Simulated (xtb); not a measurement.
H₄Al, doublet, at a GFN2-xTB geometry of the parent state (such geometries of metal compounds can be far from the true shape) (a state made from the parent by changing its charge; the spin is typed, not shown lowest); GFN1-xTB (xtb 6.7.1).

Here is a job for xtb.
```
$ xtb mol.xyz --gfn 1 --chrg 0 --uhf 1 --json

# file mol.xyz
5

Al     0.00000000     0.00000000     0.00000000
H      1.18926445    -0.20785140     1.09178746
H     -1.18488180     0.90443151     0.65391954
H     -0.59986665    -1.45031671    -0.43161723
H      0.59548400     0.75373660    -1.31408978
```

Q: Write the output that xtb gives for this input, abridged.

A: 
```
   ID    Z sym.   atoms
    1   13 Al     1
    2    1 H      2-5

           -------------------------------------------------
          |                Calculation Setup                |
           -------------------------------------------------

           -------------------------------------------------
          |                 G F N 1 - x T B                 |
           -------------------------------------------------

          ...................................................
          :                      SETUP                      :
          :.................................................:
          :  # basis functions                  18          :
          :  # atomic orbitals                  17          :
          :  # shells                           11          :
          :  # electrons                         7          :
          :  # halogen bonds                     0          :
          :  max. iterations                   250          :
          :  Hamiltonian                  GFN1-xTB          :
          :  restarted?                      false          :
          :  GBSA solvation                  false          :
          :  PC potential                    false          :
          :  electronic temp.          300.0000000     K    :
          :  accuracy                    1.0000000          :
          :  -> integral cutoff          0.2500000E+02      :
          :  -> integral neglect         0.1000000E-07      :
          :  -> SCF convergence          0.1000000E-05 Eh   :
          :  -> wf. convergence          0.2000000E-04 e    :
          :  Broyden damping             0.4000000          :
          :  net charge                          0          :
          :  unpaired electrons                  1          :
          ...................................................

 iter      E             dE          RMSdq      gap      omega  full diag
   1     -3.3415407 -0.334154E+01  0.404E+00   10.20       0.0  T
   2     -3.3437111 -0.217047E-02  0.228E+00   10.03       1.0  T
   3     -3.3440240 -0.312880E-03  0.383E-01    9.77       1.0  T
   4     -3.3439709  0.530753E-04  0.410E-01    9.98       1.0  T
   5     -3.3442535 -0.282619E-03  0.237E-03    9.87      18.9  T
   6     -3.3442535  0.676551E-07  0.339E-03    9.87      13.2  T
   7     -3.3442536 -0.779863E-07  0.224E-04    9.87     199.7  T
   8     -3.3442536 -0.237583E-10  0.660E-05    9.87     678.1  T
   9     -3.3442536 -0.561950E-11  0.240E-05    9.87    1860.9  T

   *** convergence criteria satisfied after 9 iterations ***

         :::::::::::::::::::::::::::::::::::::::::::::::::::::
         ::                     SUMMARY                     ::
         :::::::::::::::::::::::::::::::::::::::::::::::::::::
         :: total energy              -3.334482221789 Eh    ::
         :: gradient norm              0.018374153538 Eh/a0 ::
         :: HOMO-LUMO gap              9.871051410628 eV    ::
         ::.................................................::
         :: SCC energy                -3.344253558556 Eh    ::
         :: -> electrostatic           0.002542452843 Eh    ::
         :: repulsion energy           0.010382541952 Eh    ::
         :: dispersion energy         -0.000611205185 Eh    ::
         :: halogen bond corr.         0.000000000000 Eh    ::
         :: add. restraining           0.000000000000 Eh    ::
         :: total charge               0.000000000000 e     ::
         :::::::::::::::::::::::::::::::::::::::::::::::::::::

           -------------------------------------------------
          |                Property Printout                |
           -------------------------------------------------

    * Orbital Energies and Occupations

         #    Occupation            Energy/Eh            Energy/eV
      -------------------------------------------------------------
         1        2.0000           -0.5333042             -14.5119
         2        1.6667           -0.4509453             -12.2708
         3        1.6667           -0.4509453             -12.2708
         4        1.6667           -0.4509453             -12.2708 (HOMO)
         5                         -0.0881908              -2.3998 (LUMO)
         6                         -0.0881908              -2.3998
         7                         -0.0881908              -2.3998
         8                         -0.0737544              -2.0070
         9                         -0.0737544              -2.0070
        10                         -0.0669142              -1.8208
        11                         -0.0615438              -1.6747
        12                         -0.0615438              -1.6747
        13                         -0.0615437              -1.6747
        14                         -0.0005828              -0.0159
        15                          0.8623226              23.4650
       ...                                ...                  ...
        17                          0.8623226              23.4650
      -------------------------------------------------------------
                  HL-Gap            0.3627545 Eh            9.8711 eV
             Fermi-level           -0.3599274 Eh           -9.7941 eV

  Mulliken/CM5 charges         n(s)   n(p)   n(d)
     1Al    0.30152  0.03698   1.218  1.317  0.164
     2H    -0.07538 -0.00925   1.075  0.000  0.000
     3H    -0.07538 -0.00925   1.075  0.000  0.000
     4H    -0.07538 -0.00925   1.075  0.000  0.000
     5H    -0.07538 -0.00924   1.075  0.000  0.000

Wiberg/Mayer (AO) data.
largest (>0.10) Wiberg bond orders for each atom

 ---------------------------------------------------------------------------
     #   Z sym  total        # sym  WBO       # sym  WBO       # sym  WBO
 ---------------------------------------------------------------------------
     1  13 Al   2.759 --     4 H    0.690     3 H    0.690     2 H    0.690
                             5 H    0.690
     2   1 H    0.729 --     1 Al   0.690
     3   1 H    0.729 --     1 Al   0.690
     4   1 H    0.729 --     1 Al   0.690
     5   1 H    0.729 --     1 Al   0.690
 ---------------------------------------------------------------------------

Topologies differ in total number of bonds
Writing topology from bond orders to xtbtopo.mol

 dipole moment from electron density (au)
     X       Y       Z
   0.0000   0.0000  -0.0000  total (Debye):    0.000

           -------------------------------------------------
          | TOTAL ENERGY               -3.334482221789 Eh   |
          | GRADIENT NORM               0.018374153538 Eh/α |
          | HOMO-LUMO GAP               9.871051410628 eV   |
           -------------------------------------------------

normal termination of xtb
```
